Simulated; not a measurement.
Consider the redistribution: `C=[C]([SiH3])[GeH3]` + `[F][InH][F]` → `[F][InH][GeH3]` + `C=C(F)[SiH3]`.

Program: an electronic-structure code. Geometries: PBE0-D4/def2-TZVP. ΔE: electronic, gas phase. CCSD(T)/CBS is the MP2 limit (def2-TZVPP, def2-QZVPP) plus CCSD(T) − MP2 in def2-TZVPP, frozen cores. Functionals use def2-TZVPP. B3LYP here is the variant with VWN-RPA as its local correlation; programs differ in this. def2 core potentials past Kr. For Ge, In outer-core shells are correlated without core-valence functions, which leaves a few kJ/mol of doubt a bond. Scalar relativity is left out up to krypton.

(1) Is it downhill or uphill in electronic energy at CCSD(T)/CBS, and by how much? (Best estimate.)

(2) What do these levels give: PBE-D4, PBE0-D4, B3LYP-D4, PBE, PBE0, HF/def2-TZVPP, SCS-MP2/def2-TZVPP, CCSD/def2-TZVPP, HF/def2-QZVPP, MP2/def2-QZVPP, MP2/CBS(def2), CCSD/CBS(def2)? (An estimate is asked.)

Largest T1 diagnostic among the species: 0.017.

Results:

(1) The program gave: Uphill: ΔE = +18.2 kcal/mol.

(2) The calculation gave: PBE-D4 12.3, PBE0-D4 13.0, B3LYP-D4 13.9, PBE 11.0, PBE0 11.9, HF/def2-TZVPP 15.6, SCS-MP2/def2-TZVPP 19.6, CCSD/def2-TZVPP 17.0, HF/def2-QZVPP 16.1, MP2/def2-QZVPP 20.8, MP2/CBS(def2) 20.9, CCSD/CBS(def2) 17.5 kcal/mol.

In def2-TZVPP, CCSD(T) changes the Hartree–Fock value by +2.0 kcal/mol (the triples alone add +0.7 kcal/mol) and MP2 changes it by +4.7 kcal/mol. From PBE to PBE0 (25 % exact exchange), in def2-TZVPP and without D4, ΔE moves by +0.9 kcal/mol. The D4 term adds +2.0 kcal/mol with B3LYP and +1.1 kcal/mol with PBE0; it sums over pairs of atoms, weighted by their polarisabilities, and B3LYP, whose exchange is more repulsive, gets the larger term.

Wall times of runs on species here (4 to 12 atoms): PBE-D4/def2-TZVPP single point (4 runs), 2.2 to 3.5 s each on 2 to 4 threads; B3LYP-D4/def2-TZVPP single point (4 runs), 3.1 to 8.5 s each on 2 to 4 threads; CCSD(T)/def2-TZVPP single point (4 runs), 5.5 s to 3.4 min each on 2 to 4 threads, plus one NVIDIA H100 GPU for one of the runs; PBE0-D4/def2-TZVP vibrational analysis (3 runs), 33 s to 3.1 min each on 2 threads. The processor was Arm Neoverse V2 (where recorded). Some hosts and some GPUs were shared with other jobs. The program was a development build.
